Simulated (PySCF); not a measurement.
This PySCF input asks for the NMR shieldings of `C=CC[Si@@H](P)C([SiH3])[SiH3]`, C4H15PSi3; the geometry comes from GFN2-xTB.

```python
import basis_set_exchange as bse
import numpy as np
from pyscf import gto, dft
from pyscf.prop import nmr

atoms = """
C     3.005357   -0.669446   -0.447971
C     2.428476    0.471307   -0.115072
C     1.552465    0.670163    1.068205
Si   -0.258120    0.941381    0.495221
P    -0.160793    2.571899   -1.054413
C    -0.979859   -0.617143   -0.326296
Si   -0.907333   -2.154832    0.793172
Si   -2.725546   -0.299266   -1.018148
H     3.615025   -0.767666   -1.329964
H     2.898351   -1.553770    0.159514
H     2.550597    1.346917   -0.744032
H     1.609453   -0.188014    1.735007
H     1.881947    1.549654    1.623221
H    -1.055131    1.314901    1.682307
H     0.483494    3.478233   -0.230020
H    -1.401149    3.102579   -0.757939
H    -0.342038   -0.831194   -1.190124
H     0.481753   -2.505904    1.098598
H    -1.617220   -1.889018    2.045595
H    -1.526951   -3.294499    0.112516
H    -3.646197   -0.033650    0.090433
H    -2.703258    0.857517   -1.918252
H    -3.188078   -1.473166   -1.761478
"""
names = dict.fromkeys(["C", "Si", "P", "H"], "pcSseg-1")
basis = {el: gto.basis.parse(bse.get_basis(n, elements=[el], fmt="nwchem")) for el, n in names.items()}
mol = gto.M(atom=atoms, basis=basis, charge=0, verbose=0)
mf = dft.RKS(mol, xc="PBE0")
mf.grids.level = 2
mf.grids.alignment = dft.numint.BLKSIZE   # the property module wants whole blocks of grid points
mf.conv_tol = 1e-9
mf.kernel()

calc = nmr.RKS(mf)   # GIAO
C = mf.mo_coeff
Co = C[:, mf.mo_occ > 0]
resp = mf.gen_response(singlet=True, hermi=2)
def vind(x):   # induced exchange potential for any number of trial vectors
    d = np.einsum("pi,xij,qj->xpq", C, 2 * x.reshape(-1, C.shape[1], Co.shape[1]), Co, optimize=True)
    return np.einsum("xpq,pi,qj->xij", resp(d - d.transpose(0, 2, 1)), C, Co, optimize=True).ravel()
mo1, _ = nmr.rhf.solve_mo1(calc, with_cphf=vind)
sigma = calc.kernel(mo1)
for i, s in enumerate(sigma):   # ppm
    w = np.linalg.eigvalsh((s + s.T) / 2)
    print("%2d %-2s iso %8.1f  s11 %8.1f  s22 %8.1f  s33 %8.1f" % (i, mol.atom_pure_symbol(i), w.mean(), *w))
```

Problem. Give the expected output.

Solution. 
```
 0 C  iso     66.2  s11    -45.5  s22     86.3  s33    157.8
 1 C  iso     45.2  s11    -76.3  s22     48.2  s33    163.6
 2 C  iso    160.2  s11    147.9  s22    157.7  s33    175.1
 3 Si iso    367.0  s11    327.2  s22    370.7  s33    403.0
 4 P  iso    611.8  s11    547.1  s22    606.9  s33    681.3
 5 C  iso    204.3  s11    190.5  s22    209.7  s33    212.6
 6 Si iso    421.2  s11    391.0  s22    398.8  s33    473.8
 7 Si iso    420.9  s11    388.2  s22    402.7  s33    471.7
 8 H  iso     26.4  s11     23.1  s22     25.4  s33     30.8
 9 H  iso     26.3  s11     22.5  s22     25.6  s33     30.8
10 H  iso     25.7  s11     22.7  s22     24.0  s33     30.4
11 H  iso     29.6  s11     26.7  s22     28.2  s33     34.0
12 H  iso     30.0  s11     26.4  s22     27.4  s33     36.1
13 H  iso     26.7  s11     23.7  s22     25.0  s33     31.4
14 H  iso     30.7  s11     25.0  s22     27.9  s33     39.3
15 H  iso     30.4  s11     24.5  s22     28.4  s33     38.4
16 H  iso     32.3  s11     27.8  s22     29.3  s33     39.7
17 H  iso     27.5  s11     22.6  s22     27.4  s33     32.5
18 H  iso     27.8  s11     24.5  s22     25.7  s33     33.3
19 H  iso     27.7  s11     23.6  s22     25.5  s33     33.9
20 H  iso     27.9  s11     24.7  s22     25.6  s33     33.4
21 H  iso     27.8  s11     22.6  s22     28.4  s33     32.3
22 H  iso     27.7  s11     23.7  s22     25.4  s33     34.0
```

These numbers come from an equivalent density-fitted implementation of the same equations, which agrees with the script to about 0.01 ppm for H and up to a few tenths of a ppm for heavy atoms, so last digits may differ.

Problem. Turn these shieldings into chemical shifts. Referencing at the same level of theory: 13C (186.93 ppm), 29Si (349.16 ppm), 1H (31.72 ppm) vs TMS; 31P (318.38 ppm) against H3PO4.

Solution. Averaging equivalent atoms: C 1: 141.7; C 0: 120.7; C 2: 26.7; C 5: -17.3; Si 3: -17.8; Si 7: -71.7; Si 6: -72.0; P 4: -293.4; H 10: 6.03; H 9: 5.43; H 8: 5.28; H 13: 5.05; H 17/18/19: 4.05; H 20/21/22: 3.93; H 11: 2.08; H 12: 1.74; H 14/15: 1.12; H 16: -0.56 ppm. Experimental scales use liquid or dissolved standards, which lie at an offset from isolated H3PO4.

Size and cost of the density-fitted run: 239 basis functions, 2.7 min wall time (2.4 min CPU) on 1 thread of an Intel Xeon, shared host; peak memory 1.1 GiB.
